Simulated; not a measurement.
Consider the ligand exchange at the Si–O bond: `CC(=O)O[SiH3]` + `[CH3][AlH][SiH2]S` → `[CH3][AlH][SiH2]S[SiH3]` + acetic acid.

Calculated with an electronic-structure code (gas phase, PBE0-D4/def2-TZVP geometries, no zero-point term in ΔE). CCSD(T)/CBS is the MP2 limit (def2-TZVPP, def2-QZVPP) plus CCSD(T) − MP2 in def2-TZVPP, frozen cores. DFT in def2-TZVPP. B3LYP here is the variant with VWN-RPA as its local correlation; programs differ in this. Each species was taken in one conformer, which may not be the lowest. Close contacts that the SMILES don't draw, and that count in the energies: H···Al 1.98 Å in `[CH3][AlH][SiH2]S[SiH3]`.

| level | ΔE (kcal/mol) | difference from CCSD(T)/CBS |
| --- | --- | --- |
| r2SCAN-D4 | -2.3 | -2.2 |
| PBE0-D4 | -4.2 | -4.1 |
| B3LYP-D4 | 0.8 | 0.9 |
| ωB97X-V | 0.4 | 0.5 |
| ωB97M-V | -0.7 | -0.6 |
| B2PLYP | 2.5 | 2.6 |
| PBE | -3.3 | -3.2 |
| r2SCAN | -1.9 | -1.8 |
| HF/def2-TZVPP | 9.2 | 9.3 |
| MP2/def2-TZVPP | -0.5 | -0.4 |
| SCS-MP2/def2-TZVPP | 2.0 | 2.1 |
| HF/def2-QZVPP | 9.7 | 9.8 |
| MP2/def2-QZVPP | -0.8 | -0.7 |
| SCS-MP2/def2-QZVPP | 1.7 | 1.8 |
| HF/CBS(def2) | 9.7 | 9.8 |
| MP2/CBS(def2) | -1.3 | -1.2 |
| CCSD(T)/CBS | -0.1 | 0 |

Largest T1 diagnostic among the species: 0.015.

In def2-TZVPP, CCSD(T) changes the Hartree–Fock value by −8.6 kcal/mol (the triples alone add −1.6 kcal/mol) and MP2 changes it by −9.8 kcal/mol. The D4 term adds −2.9 kcal/mol with B3LYP and −1.6 kcal/mol with PBE0; it sums over pairs of atoms, weighted by their polarisabilities, and B3LYP, whose exchange is more repulsive, gets the larger term.

CCSD(T)/CBS has its own doubt, a few kJ/mol and more with outer-core shells, so smaller differences from it don't rank the levels.

Wall times of runs on species here (8 to 14 atoms): PBE0-D4/def2-TZVPP single point (4 runs), 1.1 to 5 s each; r2SCAN-D4/def2-TZVPP single point (4 runs), 1.6 to 7 s each; B97M-V/def2-TZVPP single point (3 runs), 3.1 to 8.5 s each; wB97M-V/def2-TZVPP single point (4 runs), 3.6 to 18 s each; PBE0-D4/def2-TZVP relaxation (4 runs), 22 to 85 s each; PBE0-D4/def2-TZVP vibrational analysis (3 runs), 43 s to 3.8 min each. They ran on 2 to 4 threads of Arm Neoverse V1 or Arm Neoverse V2 (where recorded). Some hosts were shared, and the program was a development build.
